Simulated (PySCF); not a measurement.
Several orderings of computed values.

Species are written as SMILES; each is one conformer at its optimised geometry, gas phase, non-relativistic unless stated. Electronic properties by PySCF.

Dipoles, sizes and rotational constants follow the conformer. The torsions of the flexible species, by atom-mapped SMILES:
- `[F:1][c:2]1[cH:3][cH:4][cH:5][c:6]([N:7]([SiH3:8])[SiH3:9])[cH:10]1`: C5–C6–N7–Si8 32°
- `[CH3:1][CH:2]([CH3:3])[S:4][C@@H:5]1[CH2:6][Si@H:7]1[CH3:8]`: C1–C2–S4–C5 155°, C2–S4–C5–C6 -71°
- `[CH2:1]=[C:2]([CH3:3])[Si@@H:4]1[CH2:5][C@@H:6]([C:7]#[N:8])[Si@@H:9]1[F:10]`: C1–C2–Si4–C5 -136°
- `[CH:1]#[C:2][Si@@H:3]([C:4]#[C:5][CH3:6])[Si@H:7]([NH2:8])[CH2:9][F:10]`: C2–Si3–Si7–N8 146°, Si3–Si7–C9–F10 175°, H–N8–Si7–Si3 -159°, H–N8–Si7–Si3 62°
- `[CH2:1]=[C:2]([CH3:3])[SiH2:4]/[C:5]([F:6])=[CH:7]/[SiH2:8][C:9]#[N:10]`: C1–C2–Si4–C5 -112°, C2–Si4–C5–F6 -169°, C5–C7–Si8–C9 123°

The conformers of `N#C[C@@H]1[SiH2][C@@H]([SiH3])C/C1=C\F`, `O=C[SiH2][C@@H](C[SiH3])[SiH2]P` and `C[C@]1([SiH3])CCCSC1` aren't listed.

(1) Rank by HOMO energy, highest first (PBE0/pcSseg-1 at GFN2-xTB geometries).
A. `P[SiH2][C@H](C[SiH3])[SiH2]C=O`
B. `C=C(C)[Si@@H]1C[C@@H](C#N)[Si@@H]1F`
C. `CC(C)S[C@@H]1C[Si@H]1C`
D. `[C@H]1([SiH3])C/C([C@@H]([SiH2]1)C#N)=C\F`
E. `C[C@]1([SiH3])CCCSC1`
F. `FC1=CC(N([SiH3])[SiH3])=CC=C1`

(2) Give the two extremes of that set in hartree.

(3) Rank by dipole moment, highest first (PBE0/pcSseg-1 at GFN2-xTB geometries).
A. `CC(C)S[C@@H]1C[Si@H]1C`
B. `C(#N)[SiH2]/C=C(/[SiH2]C(=C)C)F`
C. `C#C[Si@@H](C#CC)[Si@H](N)CF`
D. `C=C(C)[Si@@H]1C[C@@H](C#N)[Si@@H]1F`

(4) Give the two extremes of that set in atomic units.

(5) Rank by HOMO–LUMO gap, highest first (PBE0/pcSseg-1 at GFN2-xTB geometries).
A. `O=C[SiH2][C@@H](C[SiH3])[SiH2]P`
B. `C[C@]1([SiH3])CCCSC1`
C. `CC(C)S[C@@H]1C[Si@H]1C`
D. `C=C([Si@@H]1C[C@H]([Si@@H]1F)C#N)C`
E. `Fc1cccc(N([SiH3])[SiH3])c1`
F. `N#C[C@@H]1[SiH2][C@@H]([SiH3])C/C1=C\F`

Results:

(1) C (-6.06 eV), E (-6.28 eV), F (-6.51 eV), A (-7.04 eV), D (-7.63 eV), B (-7.76 eV).

(2) `C=C(C)[Si@@H]1C[C@@H](C#N)[Si@@H]1F`: -0.285 Eh; `CC(C)S[C@@H]1C[Si@H]1C`: -0.223 Eh.

(3) D (4.96 D), B (3.93 D), C (2.22 D), A (1.99 D).

(4) `CC(C)S[C@@H]1C[Si@H]1C`: 0.78 au; `C=C(C)[Si@@H]1C[C@@H](C#N)[Si@@H]1F`: 1.95 au.

(5) F (7.18 eV), B (6.90 eV), C (6.64 eV), D (6.38 eV), E (6.11 eV), A (5.45 eV).

Time and hardware: 8 timed runs behind this (PBE0/pcSseg-1 NMR shielding; inputs of 20 to 22 atoms) took 52 s to 3 min of wall time each (median 98 s), on one thread of various Arm Neoverse and Intel Xeon processors. The hosts were shared, so the times are rough.
